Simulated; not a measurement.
Cost and result up the ladder for trans-Cu(tfac)2 (C10H8CuF6O4) (29 atoms). Total charge 0; doublet. Geometry: PBE-D4/def2-SVP.

```xyz
29

C     2.7622   -0.3606    0.8096
C     3.7756   -1.1790    1.5757
C     3.1820    0.7940    0.1018
C     2.2967    1.5993   -0.6298
C     2.9111    2.8259   -1.3502
C    -2.7638    0.3652   -0.8030
C    -3.7776    1.1848   -1.5669
C    -3.1817   -0.7950   -0.1033
C    -2.2962   -1.6008    0.6274
C    -2.9087   -2.8332    1.3396
Cu   -0.0011    0.0038    0.0053
F     3.8623    2.4278   -2.2280
F     3.5046    3.6489   -0.4533
F     1.9864    3.5244   -2.0172
F    -3.5089   -3.6469    0.4388
F    -3.8539   -2.4413    2.2266
F    -1.9813   -3.5394    1.9949
O     1.5606   -0.7886    0.8641
O     1.0437    1.4591   -0.7859
O    -1.5640    0.7995   -0.8483
O    -1.0442   -1.4568    0.7888
H     3.7785   -2.2153    1.1803
H     3.4623   -1.2470    2.6372
H     4.7959   -0.7593    1.5165
H     4.2435    1.0721    0.1246
H    -3.4823    1.2236   -2.6354
H    -3.7565    2.2295   -1.1955
H    -4.8030    0.7823   -1.4825
H    -4.2421   -1.0772   -0.1318
```

The program on 2 threads of AMD EPYC 7R13 on a shared host and a share (18 GiB) of an NVIDIA H100 80GB HBM3. Times are rough, and most runs start from the orbitals of an earlier one. PBE0-D4/def2-TZVP serves as the yardstick here, not as an exact answer. Differences are given only for rows in sets of like size (and for xTB, whose basis is part of the method), since another set adds its own error. Binding counts from free atoms at the same level (C triplet, Cu doublet, F doublet, O triplet, H doublet; other spins of the atoms weren't run), without zero-point energy or a counterpoise term.

HSE06 is defined as in plane-wave codes, on full-range PBE exchange. Correlated methods freeze 29 core orbitals. The rows differ in basis, and correlated rows in double-zeta sets carry the largest basis error. Single mean-field runs in def2-TZVP are fitted with def2-universal-jkfit. No other spin state of charge 0 was run. Another isomer (doublet) lies 0.04 eV lower at PBE-D4/def2-SVP; other spin states weren't run for this one.

Run but left out: HF/STO-3G (⟨S²⟩ 1.99, where a pure state has 0.75).

Correlated methods converge slowly with the basis, most of all in double-zeta sets.

```tsv
level	functions	wall time	binding energy per atom (eV)	difference from PBE0-D4/def2-TZVP (eV)
PBE-D4/def2-SVP	351	11 s	5.01	–
HSE06-D4/def2-TZVP	713	12 s	4.69	0.00
PBE-D4/def2-TZVP (with forces)	713	13 s	4.87	0.18
MP2/def2-SVP	351	13 s	4.58	–
PBE0-D4/def2-SVP	351	13 s	4.80	–
r2SCAN-D4/def2-TZVP	713	15 s	4.70	0.02
PBE0-D4/def2-TZVP	713	20 s	4.68	0.00
```
